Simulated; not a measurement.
One composition, many first guesses: C2H6OSi2, drawn as C1=C[SiH2][SiH2]O1. Multiplicity 1 throughout.

Start A:

```xyz
11

C      1.6596    -0.9322     0.0000
C      1.2697     0.7213     0.0000
Si    -0.4233     0.8614     0.0000
Si    -1.0797    -0.7055     0.0000
O      0.2076    -1.8140     0.0000
H      2.6575    -1.3502     0.0000
H      1.9757     1.5411     0.0000
H     -1.8312     1.2846     0.0000
H     -0.1495     2.3059     0.0000
H     -1.9174    -1.9137     0.0000
H     -2.3689     0.0013     0.0000
```
Charge 0, spin multiplicity 1.

Method: PBE/def2-TZVP, restricted.

```tsv
	start	first stationary point	final structure	point group	ΔE (kcal/mol)
A	flat 2D drawing taken as the geometry	minimum of the loosely bound pieces	complex of C2H4OSi2 + H2 (closest contact H···H 3.1 Å), [H][H].c1c[siH][siH]o1	C1	43.6
B	flat 2D drawing with 0.05 A of noise	minimum of the loosely bound pieces	complex of C2H4OSi2 + H2 (closest contact H···H 3.1 Å), [H][H].c1c[siH][siH]o1	C1	43.6
C	unrefined distance-geometry conformer 1	minimum	same bonds	Cs	0.0
D	force-field geometry of the drawing	minimum	same bonds	Cs	0.0
E	unrefined distance-geometry conformer 4	minimum	same bonds	Cs	0.0
F	unrefined distance-geometry conformer 2	minimum	same bonds	Cs	0.0
G	unrefined distance-geometry conformer 3	minimum	same bonds	Cs	0.0
```

ΔE is the electronic energy of the final structure above the lowest one found. Bonds are judged by distance (1.2 times the sum of covalent radii, 1.32 for bridging hydrogen, 1.5 where pieces are held stiffly; atoms across a flat four-ring of two O, N, S or halogen bridges, and doubly bridged s-block atoms, are not joined). A few starts can't show that the lowest structure is among them. Ring puckers were sampled by these starts alone.
A: The run left the plane of its flat start without a push: numerical noise or an electronic solution of lower symmetry broke it.
A, B: Distances between the pieces and their soft modes are only loosely converged.
